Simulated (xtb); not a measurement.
xtb input (GFN2-xTB):

```bash
xtb mol.xyz --gfn 2 --sp --chrg 0 --uhf 1
```
mol.xyz:
```
10

C      1.78962156     0.61908277     0.11804380
Si     0.52604468    -0.76064248    -0.12688847
B     -1.42001655    -0.24593058    -0.05161531
O     -1.96010519     0.95970152     0.15146122
H      1.67494312     1.38980592    -0.64607385
H      1.66335669     1.09157286     1.09367252
H      2.80775774     0.22821959     0.05782137
H      0.72089646    -1.80907289     0.90878621
H      0.73660559    -1.40472218    -1.44999883
H     -2.92499022     0.99073549     0.15035518
```

End of the output:

```
         :::::::::::::::::::::::::::::::::::::::::::::::::::::
         ::                     SUMMARY                     ::
         :::::::::::::::::::::::::::::::::::::::::::::::::::::
         :: total energy             -12.153468007830 Eh    ::
         :: gradient norm              0.040508213257 Eh/a0 ::
         :: HOMO-LUMO gap              1.183802866523 eV    ::
         ::.................................................::
         :: SCC energy               -12.269800181806 Eh    ::
         :: -> isotropic ES            0.038924935068 Eh    ::
         :: -> anisotropic ES          0.005017389210 Eh    ::
         :: -> anisotropic XC          0.002193231810 Eh    ::
         :: -> dispersion             -0.005009570017 Eh    ::
         :: repulsion energy           0.116332173976 Eh    ::
         :: add. restraining           0.000000000000 Eh    ::
         :: total charge              -0.000000000000 e     ::
         :::::::::::::::::::::::::::::::::::::::::::::::::::::

           -------------------------------------------------
          |                Property Printout                |
           -------------------------------------------------

    * Orbital Energies and Occupations

         #    Occupation            Energy/Eh            Energy/eV
      -------------------------------------------------------------
         1        2.0000           -0.6922825             -18.8380
         2        2.0000           -0.6846580             -18.6305
         3        2.0000           -0.5857299             -15.9385
         4        2.0000           -0.5437971             -14.7975
         5        2.0000           -0.5147244             -14.0064
         6        2.0000           -0.4935312             -13.4297
         7        2.0000           -0.4521143             -12.3027
         8        2.0000           -0.4506651             -12.2632
         9        2.0000           -0.3989119             -10.8549
        10        2.0000           -0.3874945             -10.5443
        11        2.0000           -0.3714293             -10.1071
        12        1.0000           -0.2591795              -7.0526 (HOMO)
        13                         -0.2156756              -5.8688 (LUMO)
        14                         -0.1322071              -3.5975
        15                         -0.1179482              -3.2095
        16                         -0.1090162              -2.9665
        17                         -0.0260503              -0.7089
        18                         -0.0062414              -0.1698
        19                          0.1071932               2.9169
        20                          0.1915956               5.2136
        21                          0.2364428               6.4339
        22                          0.2400036               6.5308
        23                          0.3544002               9.6437
       ...                                ...                  ...
        27                          0.6907238              18.7956
      -------------------------------------------------------------
                  HL-Gap            0.0435040 Eh            1.1838 eV
             Fermi-level           -0.2763660 Eh           -7.5203 eV

     #   Z          covCN         q      C6AA      α(0)
     1   6 C        3.650    -0.188    24.562     7.119
     2  14 Si       3.621     0.370   101.096    19.295
     3   5 B        1.710     0.171    39.288    13.209
     4   8 O        1.593    -0.412    21.113     6.201
     5   1 H        0.924     0.010     2.893     2.660
     6   1 H        0.924     0.010     2.893     2.660
     7   1 H        0.924     0.019     2.744     2.591
     8   1 H        0.911    -0.138     7.100     4.168
     9   1 H        0.911    -0.138     7.100     4.168
    10   1 H        0.805     0.296     0.733     1.345

 Mol. C6AA /au·bohr⁶  :       1349.844558
 Mol. C8AA /au·bohr⁸  :      43615.013868
 Mol. α(0) /au        :         63.414950

Wiberg/Mayer (AO) data.
largest (>0.10) Wiberg bond orders for each atom

 ---------------------------------------------------------------------------
     #   Z sym  total        # sym  WBO       # sym  WBO       # sym  WBO
 ---------------------------------------------------------------------------
     1   6 C    3.973 --     5 H    0.995     6 H    0.995     7 H    0.988
                             2 Si   0.886
     2  14 Si   3.724 --     3 B    1.054     1 C    0.886     9 H    0.879
                             8 H    0.879
     3   5 B    2.601 --     4 O    1.401     2 Si   1.054
     4   8 O    2.282 --     3 B    1.401    10 H    0.876
     5   1 H    1.000 --     1 C    0.995
     6   1 H    1.000 --     1 C    0.995
     7   1 H    0.999 --     1 C    0.988
     8   1 H    0.981 --     2 Si   0.879
     9   1 H    0.981 --     2 Si   0.879
    10   1 H    0.912 --     4 O    0.876
 ---------------------------------------------------------------------------

Topologies differ in total number of bonds
Writing topology from bond orders to xtbtopo.mol

molecular dipole:
                 x           y           z       tot (Debye)
 q only:       -1.053      -0.132      -0.030
   full:       -0.967       0.524       0.083       2.803
molecular quadrupole (traceless):
                xx          xy          yy          xz          yz          zz
 q only:        4.869      -0.028      -3.080       0.039      -0.228      -1.789
  q+dip:        8.158      -1.824      -5.717      -0.243      -0.591      -2.441
   full:        7.435      -1.502      -5.767      -0.198      -0.734      -1.668

           -------------------------------------------------
          | TOTAL ENERGY              -12.153468007830 Eh   |
          | GRADIENT NORM               0.040508213257 Eh/α |
          | HOMO-LUMO GAP               1.183802866523 eV   |
           -------------------------------------------------

------------------------------------------------------------------------
------------------------------------------------------------------------
Note: The following floating-point exceptions are signalling: IEEE_UNDERFLOW_FLAG IEEE_DENORMAL
normal termination of xtb
 total:
 SCF:
```
